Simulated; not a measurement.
Results of a calculation; reference values are marked as such.
All-electron atom: At II in [Xe] 4f13 5d10 6s1 6p6 (not the ground configuration).

Code: a radial shooting solver on a logarithmic mesh with Libxc functionals. Model: Dirac Kohn-Sham, PBE, spin-unpolarised, spherical densities, point nucleus; open shells fill j = l - 1/2 first.

Energy parts (hartree):
part                       energy
total                 -22919.5522
kinetic                27075.6133
electron-nucleus      -58249.4244
Hartree                 8668.2778
exchange-correlation    -414.0189

Orbitals (lengths in bohr, moments of r in powers of bohr; <r^-3> diverges for s and p1/2):
orbital  occ.  eigenvalue (hartree)      <r^2>   <1/r>      <r>  <r^-3>
1s1/2       2             -3520.281  0.0003248   107.4  0.01528       -
2s1/2       2             -638.6270   0.004851   26.72  0.06356       -
2p1/2       2             -614.0457   0.003395   26.64  0.05196       -
2p3/2       4             -518.4824   0.004572   20.80  0.06126   26570
3s1/2       2             -156.8524    0.03139   9.780   0.1652       -
3p1/2       2             -145.7525    0.02844   9.681   0.1559       -
3p3/2       4             -124.2082    0.03470   8.149   0.1728    6369
3d3/2       4             -106.1989    0.02633   8.050   0.1498    1123
3d5/2       6             -101.6722    0.02801   7.718   0.1549   901.1
4s1/2       2             -37.85349     0.1482   4.179   0.3621       -
4p1/2       2             -32.98747     0.1494   4.068   0.3622       -
4p3/2       4             -27.56432     0.1789   3.541   0.3968    1615
4d3/2       4             -19.69622     0.1826   3.353   0.3978   262.0
4d5/2       6             -18.68041     0.1924   3.237   0.4086   205.4
4f5/2       6              -8.44305     0.1981   2.936   0.4092   47.61
4f7/2       7              -8.19810     0.2035   2.893   0.4148   45.00
5s1/2       2              -7.62983     0.6798   1.797   0.7795       -
5p1/2       2              -5.86611     0.7591   1.683   0.8217       -
5p3/2       4              -4.72080     0.9177   1.489   0.9035   338.2
5d3/2       4              -2.18208      1.288   1.244    1.062   41.55
5d5/2       6              -2.02426      1.371   1.201    1.095   31.99
6s1/2       1              -1.14272      3.827  0.7067    1.848       -
6p1/2       2              -0.71307      5.209  0.6012    2.147       -
6p3/2       4              -0.56878      6.604  0.5264    2.417   40.96

The highest occupied level is 6p3/2 at -15.477 eV. Summed over all electrons, <r^2> = 66.96 bohr^2, which gives a Langevin (diamagnetic) susceptibility term of -53 x 10^-6 cm^3/mol. The density falls to 0.001 e/bohr^3 at r = 4.32 bohr.

Run time: the run behind this took 0.19 s of wall time on one thread (processor not recorded).
